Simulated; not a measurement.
Gas-phase electronic energies from the program, PBE0-D4/def2-TZVP geometries. CCSD(T)/CBS is the MP2 limit (def2-TZVPP, def2-QZVPP) plus CCSD(T) − MP2 in def2-TZVPP, frozen cores. This one scheme is used for every species. Functionals use def2-TZVPP. B3LYP here is the variant with VWN-RPA as its local correlation; programs differ in this. Each species was taken in one conformer, which may not be the lowest.

Reaction (ligand exchange at a B–S bond): `CC(=N)SBO` + CH₃SH → `CSBO` + `CC(=N)S`

(1) Is it downhill or uphill in electronic energy at CCSD(T)/CBS, and by how much? (Best estimate.)

(2) What do these levels give: PBE0-D4, B2PLYP, PBE0, B3LYP, CCSD(T)/def2-TZVPP, CCSD/CBS(def2)? (Best estimate.)

Largest T1 diagnostic among the species: 0.014.

## Answers

(1) The program gave: Downhill: ΔE = -1.6 kcal/mol.

(2) Computed: PBE0-D4 -1.8, B2PLYP -1.9, PBE0 -2.1, B3LYP -2.2, CCSD(T)/def2-TZVPP -1.6, CCSD/CBS(def2) -1.7 kcal/mol.

Wall times of runs on species here: PBE0-D4/def2-TZVP vibrational analysis (3 runs), 7.5 s to 1.7 min each. They ran on 2 to 4 threads of various AMD EPYC, Arm Neoverse and Intel Xeon processors. Shared hosts; development build.
